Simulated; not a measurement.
Results of a calculation; reference values are marked as such.
Species: the bismuth ion Bi+. Configuration: [Xe] 4f14 5d9.75 6s2 6p2 7p0.25 (fractional occupations, a model configuration).

Level of theory: Dirac Kohn-Sham, PBE, spin-unpolarised, spherical densities, finite nucleus; open shells are shared between the two j in proportion to 2j + 1; Fermi nuclear charge, rms radius 5.5211 fm (a radial shooting solver on a logarithmic mesh with Libxc functionals).

Energy parts (hartree):
total: -21574.2721
kinetic: 25199.1145
electron-nucleus: -54640.1594
Hartree: 8264.9246
exchange-correlation: -398.1519

Orbitals (lengths in bohr, moments of r in powers of bohr):
[
 {"orbital": "1s1/2", "occ.": "2", "eigenvalue (hartree)": "-3324.428", "<1/r>": "103.2"},
 {"orbital": "2s1/2", "occ.": "2", "eigenvalue (hartree)": "-597.1515", "<1/r>": "25.57"},
 {"orbital": "2p1/2", "occ.": "2", "eigenvalue (hartree)": "-574.0263", "<1/r>": "25.54"},
 {"orbital": "2p3/2", "occ.": "4", "eigenvalue (hartree)": "-488.7900", "<1/r>": "20.24"},
 {"orbital": "3s1/2", "occ.": "2", "eigenvalue (hartree)": "-144.4332", "<1/r>": "9.375"},
 {"orbital": "3p1/2", "occ.": "2", "eigenvalue (hartree)": "-133.9194", "<1/r>": "9.289"},
 {"orbital": "3p3/2", "occ.": "4", "eigenvalue (hartree)": "-114.8352", "<1/r>": "7.903"},
 {"orbital": "3d3/2", "occ.": "4", "eigenvalue (hartree)": "-97.50593", "<1/r>": "7.803"},
 {"orbital": "3d5/2", "occ.": "6", "eigenvalue (hartree)": "-93.45937", "<1/r>": "7.497"},
 {"orbital": "4s1/2", "occ.": "2", "eigenvalue (hartree)": "-33.45640", "<1/r>": "3.986"},
 {"orbital": "4p1/2", "occ.": "2", "eigenvalue (hartree)": "-28.87210", "<1/r>": "3.878"},
 {"orbital": "4p3/2", "occ.": "4", "eigenvalue (hartree)": "-24.16912", "<1/r>": "3.399"},
 {"orbital": "4d3/2", "occ.": "4", "eigenvalue (hartree)": "-16.68844", "<1/r>": "3.204"},
 {"orbital": "4d5/2", "occ.": "6", "eigenvalue (hartree)": "-15.81046", "<1/r>": "3.097"},
 {"orbital": "5s1/2", "occ.": "2", "eigenvalue (hartree)": "-6.17290", "<1/r>": "1.669"},
 {"orbital": "4f5/2", "occ.": "6", "eigenvalue (hartree)": "-6.10361", "<1/r>": "2.766"},
 {"orbital": "4f7/2", "occ.": "8", "eigenvalue (hartree)": "-5.90180", "<1/r>": "2.725"},
 {"orbital": "5p1/2", "occ.": "2", "eigenvalue (hartree)": "-4.58098", "<1/r>": "1.549"},
 {"orbital": "5p3/2", "occ.": "4", "eigenvalue (hartree)": "-3.67322", "<1/r>": "1.373"},
 {"orbital": "5d3/2", "occ.": "3.9", "eigenvalue (hartree)": "-1.44463", "<1/r>": "1.096"},
 {"orbital": "5d5/2", "occ.": "5.85", "eigenvalue (hartree)": "-1.33276", "<1/r>": "1.055"},
 {"orbital": "6s1/2", "occ.": "2", "eigenvalue (hartree)": "-0.86969", "<1/r>": "0.6152"},
 {"orbital": "6p1/2", "occ.": "0.666667", "eigenvalue (hartree)": "-0.53298", "<1/r>": "0.5077"},
 {"orbital": "6p3/2", "occ.": "1.33333", "eigenvalue (hartree)": "-0.44204", "<1/r>": "0.4471"},
 {"orbital": "7s1/2", "occ.": "0", "eigenvalue (hartree)": "-0.20252", "<1/r>": "0.2287"},
 {"orbital": "6d3/2", "occ.": "0", "eigenvalue (hartree)": "-0.14646", "<1/r>": "0.2403"},
 {"orbital": "6d5/2", "occ.": "0", "eigenvalue (hartree)": "-0.14258", "<1/r>": "0.2329"},
 {"orbital": "7p1/2", "occ.": "0.0833333", "eigenvalue (hartree)": "-0.14075", "<1/r>": "0.1821"},
 {"orbital": "7p3/2", "occ.": "0.166667", "eigenvalue (hartree)": "-0.12836", "<1/r>": "0.1679"}
]

The highest occupied level is 7p3/2 at -3.493 eV. The configuration is held as typed, so some empty levels lie below it. The electron density at the nucleus is 2.969e+06 e/bohr^3. Summed over all electrons, <r^2> = 73.41 bohr^2, which gives a Langevin (diamagnetic) susceptibility term of -58.1 x 10^-6 cm^3/mol.

Timing: the run behind this needed 0.23 s of wall time on one thread (processor not recorded).
